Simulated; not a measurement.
Harmonic frequencies (cm⁻¹) at PBE0-D4/def2-TZVP from the program: 23, 78, 109, 158, 260, 262, 297, 343, 546, 602, 672, 694, 1070, 1171, 1226, 1347, 1476, 2699, 2966, 2999, 3844.

Each molecule was computed in one conformer, which needn't be the lowest.

(1) Which molecule is it?
A. `C[O][Al]([SH])[Br]`
B. `O[CH2][Al]([SH])[Br]`
C. `[BH2][GeH2][OH]`
D. `C#[C][GaH][SH]`

Results:

(1) B.

Wall-clock times of runs on species here: PBE0-D4/def2-TZVP vibrational analysis (4 runs), 89 s to 2.4 min each. They ran on 2 to 4 threads of Arm Neoverse V1 (where recorded). Some shared hosts; development build.
